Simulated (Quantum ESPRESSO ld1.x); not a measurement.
Input (ld1.x (Quantum ESPRESSO 7.5)):

```
 &input
    atom='Fm',
    iswitch=1,
    rel=2,
    dft='PBESOL',
    config='[Kr] 4d6',
    rel_dist='average',
    verbosity='high',
    lsmall=.true.,
    prefix='ld1',
    max_out_wfc=37,
    file_charge='ld1.rho',
 /
```

Command: `OMP_NUM_THREADS=1 ld1.x < ld1.in > ld1.out`

Standard output:

```
     Program LD1 v.7.5 starts

     --------------------------- All-electron run ----------------------------

     dirac relativistic calculation

     atomic number is100.00
     dft =PBESOL   lsd =0 sic =0 latt =0  beta=0.20 tr2=1.0E-14
     Exchange-correlation= PBESOL
                           (   1   4  10   8   0   0   0)
     mesh =2153 r(mesh) = 100.56757 a.u. xmin = -8.00 dx = 0.00800
     1 Ry =  13.60569312 eV, c = 137.03599908

     n l j   nl                  e(Ry)          e(Ha)          e(eV)
     Spin orbit split results
     1 0 0.5 1S 1( 2.00)  -10712.628252463   -5356.314126231-145752.7325437
     2 0 0.5 2S 1( 2.00)   -2257.842935941   -1128.921467971 -30719.5181063
     2 1 0.5 2P 1( 2.00)   -2189.781621656   -1094.890810828 -29793.4967506
     2 1 1.5 2P 1( 4.00)   -1759.254951337    -879.627475669 -23935.8829930
     3 0 0.5 3S 1( 2.00)    -753.700192133    -376.850096066 -10254.6135209
     3 1 0.5 3P 1( 2.00)    -723.754606300    -361.877303150  -9847.1830697
     3 1 1.5 3P 1( 4.00)    -619.950600330    -309.975300165  -8434.8576195
     4 0 0.5 4S 1( 2.00)    -345.363443628    -172.681721814  -4698.9090299
     4 1 0.5 4P 1( 2.00)    -331.899540332    -165.949770166  -4515.7232934
     4 1 1.5 4P 1( 4.00)    -297.755776698    -148.877888349  -4051.1737234
     3 2 1.5 3D 1( 4.00)    -575.818805757    -287.909402879  -7834.4139656
     3 2 2.5 3D 1( 6.00)    -555.761664369    -277.880832184  -7561.5226549
     4 2 1.5 4D 1( 2.40)    -277.985844036    -138.992922018  -3782.1900865
     4 2 2.5 4D 1( 3.60)    -271.348025889    -135.674012944  -3691.8779698
     Averaged results
     1 0     1S 1( 2.00)  -10712.628252463   -5356.314126231-145752.7325437
     2 0     2S 1( 2.00)   -2257.842935941   -1128.921467971 -30719.5181063
     2 1     2P 1( 6.00)   -1902.763841444    -951.381920722 -25888.4209122
     3 0     3S 1( 2.00)    -753.700192133    -376.850096066 -10254.6135209
     3 1     3P 1( 6.00)    -654.551935653    -327.275967827  -8905.6327696
     4 0     4S 1( 2.00)    -345.363443628    -172.681721814  -4698.9090299
     4 1     4P 1( 6.00)    -309.137031243    -154.568515621  -4206.0235800
     3 2     3D 1(10.00)    -563.784520924    -281.892260462  -7670.6791792
     4 2     4D 1( 6.00)    -274.003153148    -137.001576574  -3728.0028165

     final scf error:  3.3E-15 reached in  34 iterations

     Etot =  -64600.526854 Ry,  -32300.263427 Ha, -878934.943953 eV

     Ekin =   85247.823057 Ry,   42623.911529 Ha, 1159855.719920 eV
     Encl = -161255.424685 Ry,  -80627.712342 Ha,-2193991.822680 eV
     Eh   =   12244.116431 Ry,    6122.058215 Ha,  166589.690718 eV
     Exc  =    -837.041657 Ry,    -418.520828 Ha,  -11388.531911 eV

     normalization and overlap integrals

     s(1S/1S) =  1.000000  <r> =   0.0120  <r2> =    0.0002  r(max) =   0.0069
     LC norm =  0.84396108 + SC norm =  0.15603892 =  1.00000000
     s(1S/2S) = -0.000000
     s(1S/3S) = -0.000000
     s(1S/4S) = -0.000000
     s(2S/2S) =  1.000000  <r> =   0.0494  <r2> =    0.0030  r(max) =   0.0422
     LC norm =  0.96257155 + SC norm =  0.03742845 =  1.00000000
     s(2S/3S) = -0.000000
     s(2S/4S) = -0.000000
     s(2P/2P) =  1.000000  <r> =   0.0395  <r2> =    0.0020  r(max) =   0.0302
     LC norm =  0.96246215 + SC norm =  0.03753785 =  1.00000000
     s(2P/3P) =  0.000000
     s(2P/4P) =  0.000000
     s(2P/2P) =  1.000000  <r> =   0.0509  <r2> =    0.0032  r(max) =   0.0396
     LC norm =  0.96948686 + SC norm =  0.03051314 =  1.00000000
     s(2P/3P) =  0.000000
     s(2P/4P) =  0.000000
     s(3S/3S) =  1.000000  <r> =   0.1280  <r2> =    0.0189  r(max) =   0.1204
     LC norm =  0.98676632 + SC norm =  0.01323368 =  1.00000000
     s(3S/4S) =  0.000000
     s(3P/3P) =  1.000000  <r> =   0.1196  <r2> =    0.0168  r(max) =   0.1102
     LC norm =  0.98683852 + SC norm =  0.01316148 =  1.00000000
     s(3P/4P) =  0.000000
     s(3P/3P) =  1.000000  <r> =   0.1391  <r2> =    0.0225  r(max) =   0.1294
     LC norm =  0.98883495 + SC norm =  0.01116505 =  1.00000000
     s(3P/4P) =  0.000000
     s(4S/4S) =  1.000000  <r> =   0.2600  <r2> =    0.0764  r(max) =   0.2574
     LC norm =  0.99422409 + SC norm =  0.00577591 =  1.00000000
     s(4P/4P) =  1.000000  <r> =   0.2551  <r2> =    0.0741  r(max) =   0.2513
     LC norm =  0.99431549 + SC norm =  0.00568451 =  1.00000000
     s(4P/4P) =  1.000000  <r> =   0.2844  <r2> =    0.0918  r(max) =   0.2811
     LC norm =  0.99499197 + SC norm =  0.00500803 =  1.00000000
     s(3D/3D) =  1.000000  <r> =   0.1193  <r2> =    0.0166  r(max) =   0.0993
     LC norm =  0.98901152 + SC norm =  0.01098848 =  1.00000000
     s(3D/4D) =  0.000000
     s(3D/3D) =  1.000000  <r> =   0.1248  <r2> =    0.0181  r(max) =   0.1042
     LC norm =  0.98947746 + SC norm =  0.01052254 =  1.00000000
     s(3D/4D) =  0.000000
     s(4D/4D) =  1.000000  <r> =   0.2714  <r2> =    0.0845  r(max) =   0.2658
     LC norm =  0.99517675 + SC norm =  0.00482325 =  1.00000000
     s(4D/4D) =  1.000000  <r> =   0.2791  <r2> =    0.0892  r(max) =   0.2722
     LC norm =  0.99533035 + SC norm =  0.00466965 =  1.00000000

     LC charge = 41.14005786 + SC charge =  0.85994214 = 42.00000000

     ------------------------ End of All-electron run ------------------------
```

Run on one thread of a shared host, so times are rough (Intel(R) Xeon(R) Processor @ 2.60GHz): 0.65 s of CPU time, 0.69 s wall, 34 iterations on 2153 mesh points.
